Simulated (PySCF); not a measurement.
# Fine-structure interval of Lr⁵⁸⁺ by level of theory

Lr⁵⁸⁺ [Kr] 4d9 [4d3/2^4 4d5/2^5, M_J = 5/2] → Lr⁵⁸⁺ [Kr] 4d9 [4d3/2^3 4d5/2^6, M_J = 3/2], as a difference of total energies. Computed with PySCF 2.14 in an even-tempered Gaussian basis (16 s from 9.9 bohr⁻², ratio 2.8; 14 p from 13 bohr⁻², ratio 2.8; 9 d from 13 bohr⁻², ratio 2.8; 3 f from 54 bohr⁻², ratio 3), with the two-component X2C-1e Hamiltonian. Correlated levels: [Ar] 3d10 frozen; the 88 highest virtual spinors dropped. "Screened" scales the spin-orbit matrix elements by Boettger's factors to mimic the two-electron term; Breit and QED terms are absent.

| method | fine-structure interval (cm⁻¹) |
| --- | --- |
| GHF (screened spin-orbit) | 827190 |
| GMP2 (screened spin-orbit) | 827910 |
| GHF (bare spin-orbit) | 917950 |
